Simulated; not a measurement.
Results of a calculation; reference values are marked as such.
Species: At+. Configuration: [Hg] 6p4.

Code: a radial shooting solver on a logarithmic mesh with Libxc functionals. Model: Dirac Kohn-Sham, PBEsol, spin-unpolarised, spherical densities, finite nucleus; open shells are shared between the two j in proportion to 2j + 1; Fermi nuclear charge, rms radius 5.5391 fm.

Energy parts (Ry):
| part | energy |
|---|---|
| total | -45826.3430 |
| kinetic | 54020.6797 |
| electron-nucleus | -116489.0436 |
| Hartree | 17460.5815 |
| exchange-correlation | -818.5606 |

Orbitals (lengths in bohr, moments of r in powers of bohr; <r^-3> diverges for s and p1/2; r(90%) holds 90 % of the orbital's charge):
orbital,occ.,eigenvalue (Ry),<r^4>,r(90%),<r^-3>
1s1/2,2,-7030.020,2.960e-07,0.0281,-
2s1/2,2,-1273.941,0.00004173,0.100,-
2p1/2,2,-1225.912,0.00002436,0.0872,-
2p3/2,4,-1034.939,0.00004103,0.0995,26560
3s1/2,2,-311.2636,0.001498,0.244,-
3p1/2,2,-289.3372,0.001288,0.235,-
3p3/2,4,-246.2916,0.001887,0.259,6366
3d3/2,4,-210.3064,0.001223,0.233,1123
3d5/2,6,-201.2503,0.001369,0.240,901.3
4s1/2,2,-73.76771,0.03202,0.521,-
4p1/2,2,-64.11976,0.03335,0.527,-
4p3/2,4,-53.36281,0.04782,0.577,1600
4d3/2,4,-37.65266,0.05343,0.595,259.0
4d5/2,6,-35.64620,0.05933,0.611,202.8
4f5/2,6,-15.16675,0.07890,0.653,46.53
4f7/2,8,-14.68935,0.08335,0.662,43.94
5s1/2,2,-14.30138,0.6933,1.12,-
5p1/2,2,-10.84619,0.8964,1.20,-
5p3/2,4,-8.64842,1.333,1.32,323.4
5d3/2,4,-3.72580,3.119,1.63,38.16
5d5/2,6,-3.43689,3.583,1.69,29.24
6s1/2,2,-2.04174,25.70,2.77,-
6p1/2,1.33333,-1.24845,52.54,3.32,-
6p3/2,2.66667,-0.99957,85.79,3.75,35.19

The highest occupied level is 6p3/2 at -13.600 eV. The electron density at the nucleus is 3.499e+06 e/bohr^3. Summed over all electrons, <r^2> = 63.83 bohr^2, which gives a Langevin (diamagnetic) susceptibility term of -50.6 x 10^-6 cm^3/mol. The density falls to 0.001 e/bohr^3 at r = 4.32 bohr.

The run behind this needed 0.16 s (wall time) on one thread (processor not recorded).
